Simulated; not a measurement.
The structure below was handed to an optimiser as a first guess. [SnBr3]+ (intended: SMILES [Br][Sn+]([Br])[Br]), bond Sn1-Br4 stretched by 0.9 A.

```xyz
4

Sn    -0.1735     0.0666    -0.1071
Br    -2.1835    -1.4610    -0.2746
Br    -0.2496     2.3011    -1.2522
Br     2.6066    -0.9068     1.6339
```
Charge +1, spin multiplicity 1.

Method: PBE0/def2-TZVP with def2 ECPs, restricted.

After 8 energy evaluations the energy has fallen by 2.62 eV and the intended bonds are there. Against the start: Newly counted as bonds: Sn1–Br4 (3.42 → 2.38 Å). The end point (D3h): not tested (no Hessian).

Final geometry:
```xyz
4

Sn    -0.0001     0.0000    -0.0001
Br    -1.8829    -1.4507    -0.1411
Br    -0.0508     2.1249    -1.0730
Br     1.9338    -0.6744     1.2142
```

Bonds are judged by distance (1.2 times the sum of covalent radii, 1.32 for bridging hydrogen, 1.5 where pieces are held stiffly; atoms across a flat four-ring of two O, N, S or halogen bridges, and doubly bridged s-block atoms, are not joined).
